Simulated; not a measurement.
Cm II, 95 electrons, occupied as [Rn] 5f7 7s2. All-electron calculation, scalar-relativistic Kohn-Sham, PBE, spin-polarised, spherical densities, point nucleus; open shells are filled with parallel spins first (spin-orbit coupling, left out, can overturn this in heavy ions). Program: a radial shooting solver on a logarithmic mesh with Libxc functionals.

Unscreened Slater integrals over Kohn-Sham orbitals (cm^-1). They are taken over the spin-up orbitals.

integral    value
F0(7s,7s)   57564
F0(7s,5f)   72533
G3(7s,5f)  4331.6
F0(7s,6p)   70162
G1(7s,6p)  7226.3
F0(7s,6s)   71855
G0(7s,6s)  2908.1
F0(5f,5f)  166510
F2(5f,5f)   82429
F4(5f,5f)   53665
F6(5f,5f)   39337
F0(5f,6p)  133980
F2(5f,6p)   59784
G2(5f,6p)   39828
G4(5f,6p)   29347
F0(5f,6s)  154370
G3(5f,6s)   49127
F0(6p,6p)  119210
F2(6p,6p)   65156
F0(6p,6s)  130540
G1(6p,6s)   80471
F0(6s,6s)  147550

Derived for the open shells (J is the average intra-shell exchange parameter used in DFT+U). 5f: F4/F2 = 0.651, F6/F2 = 0.477, J = (286 F2 + 195 F4 + 250 F6)/6435 = 6818 cm^-1.

Time and hardware: the calculation behind this needed 0.41 s of wall time on one thread (processor not recorded).
